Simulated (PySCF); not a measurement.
## Ho(CH3)3 at several levels of theory

Computed with PySCF 2.14.0 (density fitting, no spin-orbit coupling) at the geometry relaxed with B3LYP:

```xyz
13
Ho(CH3)3 (singlet in the valence; each metal's 4f electrons, 10 of them, lie in its core potential, out of spins and levels)
Ho    0.0000    0.0000    0.8014
C     2.2134   -0.0051   -0.0430
H     2.2881    0.6789   -0.9123
H     2.9823    0.3372    0.6809
H     2.5358   -1.0036   -0.3969
C    -1.1023    1.9194   -0.0430
H    -1.7320    1.6421   -0.9123
H    -1.7832    2.4142    0.6809
H    -0.3988    2.6978   -0.3969
C    -1.1111   -1.9144   -0.0430
H    -0.5561   -2.3210   -0.9123
H    -1.1992   -2.7514    0.6809
H    -2.1370   -1.6942   -0.3969
```

| level | basis | state | HOMO (eV) | gap (eV) | charge on Ho1 (e) | population of f-type functions on Ho1 (polarisation alone where 4f lies in the core) | dipole about the centre of mass (D) | largest force component (eV/Å) |
| --- | --- | --- | --- | --- | --- | --- | --- | --- |
| B3LYP | Ho lcecp-1-SVP with ECP56, C def2-SVP, H def2-SVP | singlet | -5.97 | 3.96 | 0.99 | 0.02 | 4.24 | 0.02 |
| M06-L | the same | singlet | -5.13 | 3.72 | 1.23 | 0.02 | 4.63 | 0.36 |
| B3LYP | Ho lcecp-1-TZVP with ECP56, C def2-TZVP, H def2-TZVP | singlet | -6.09 | 3.99 | 1.53 | 0.02 | 4.47 | 0.36 |

In the lcecp rows the 4f levels are missing from HOMO and gap, and the state counts the valence alone.

Charges are Mulliken's, which hang on the basis. The relaxation used the grid (50, 194), these runs (75, 302) or, all-electron (x2c bases, spin-free X2C Hamiltonian), (99, 590).

Task: A further run in the first row's basis gives HOMO (eV) -7.55, gap (eV) 6.47, charge on Ho1 (e) 1.03, population of f-type functions on Ho1 (polarisation alone where 4f lies in the core) 0.03, dipole about the centre of mass (D) 4.50, largest force component (eV/Å) 0.24. Which level was it?
A. HF
B. TPSS
C. CAM-B3LYP

Result: C. The others give HOMO -5.06 eV (TPSS); -9.17 eV (HF).

In the first row's basis the gap widens with exact exchange: 2.9 to 3.7 eV for TPSS, M06-L (none); 4.0 eV for B3LYP (a fixed share); 6.5 to 9.2 eV for CAM-B3LYP, Hartree–Fock (rising or full at long range).

An lcecp potential fixes the number of 4f electrons, so in runs with it no electron can move into or out of that shell.

Timing: 6 timed runs behind this (inputs of 13 atoms) needed 3.7 to 43 s of wall time each (median 15 s), on 2 threads of Arm Neoverse V1. The hosts were shared, so the times are rough.
